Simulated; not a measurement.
Species: Cm+. Configuration: [Rn] 5f7 6d0.5 7s1.5 (fractional occupations, a model configuration). Calculated with a radial shooting solver on a logarithmic mesh with Libxc functionals: scalar-relativistic Kohn-Sham, PBE, spin-unpolarised, spherical densities, finite nucleus; Fermi nuclear charge, rms radius 5.8153 fm.

Local quantities along the radius. ELF = 1/(1 + alpha^2) is the electron localisation function; alpha = (tau - tau_W)/tau_unif compares the Pauli kinetic energy density with that of the uniform gas; -r V(r) is the screened charge that the Kohn-Sham potential presents (atomic units). tau is taken from the large components.

r (bohr)    ELF    alpha  -r V(r)
0.00136   0.999  0.02434    95.09
0.001583  0.999  0.02700    94.93
0.001858  0.999  0.03055    94.74
0.00218   0.999  0.03514    94.51
0.002559  0.998  0.04119    94.24
0.003003  0.998  0.04933    93.93
0.003496  0.996  0.05987    93.59
0.004102  0.994  0.07541    93.18
0.004814  0.991  0.09796    92.70
0.005649  0.983   0.1316    92.16
0.006576  0.969   0.1801    91.56
0.007717  0.937   0.2594    90.85
0.009056  0.871   0.3849    90.04
0.01063   0.749   0.5795    89.11
0.01247   0.577   0.8562    88.06
0.01452   0.427    1.159    86.92
0.01704   0.343    1.384    85.58
0.01999   0.351    1.359    84.08
0.02346   0.446    1.114    82.42
0.02732   0.581   0.8495    80.66
0.03206   0.698   0.6583    78.60
0.03762   0.746   0.5841    76.32
0.04415   0.713   0.6339    73.80
0.0518    0.588   0.8371    71.04
0.06031   0.427    1.158    68.19
0.07077   0.350    1.363    64.96
0.08305   0.430    1.152    61.55
0.09746   0.598   0.8197    57.94
0.1135    0.697   0.6596    54.32
0.1332    0.666   0.7075    50.34
0.1563    0.479    1.042    46.22
0.1834    0.317    1.469    42.00
0.2152    0.397    1.233    37.83
0.2505    0.606   0.8057    33.91
0.294     0.714   0.6336    29.88
0.345     0.661   0.7162    26.07
0.4048    0.455    1.095    22.53
0.4713    0.304    1.513    19.42
0.5531    0.408    1.206    16.49
0.649     0.606   0.8063    13.82
0.7616    0.622   0.7801    11.35
0.8938    0.507   0.9859    9.180
1.041     0.414    1.189    7.436
1.221     0.428    1.155    5.956
1.433     0.506   0.9873    4.788
1.682     0.529   0.9438    3.868
1.958     0.445    1.117    3.182
2.297     0.286    1.581    2.633
2.696     0.178    2.152    2.244
3.164     0.175    2.173    1.991
3.713     0.271    1.641    1.824
4.322     0.398    1.231    1.671
5.072     0.435    1.139    1.536
5.952     0.308    1.498    1.458
6.985     0.109    2.862    1.366
8.131     0.018    7.376    1.249
9.542     0.001    28.18    1.139

On this mesh the ELF has minima near r = 0.017, 0.071, 0.18, 0.47, 1.0, 3.2 bohr, which separate the shells, and maxima near 0.038 (0.75), 0.11 (0.70), 0.29 (0.71), 0.76 (0.62), 1.7 (0.53), 5.1 (0.44).

Cost: the calculation behind this needed 0.25 s on one thread of Arm Neoverse N1. The host was shared with other jobs.
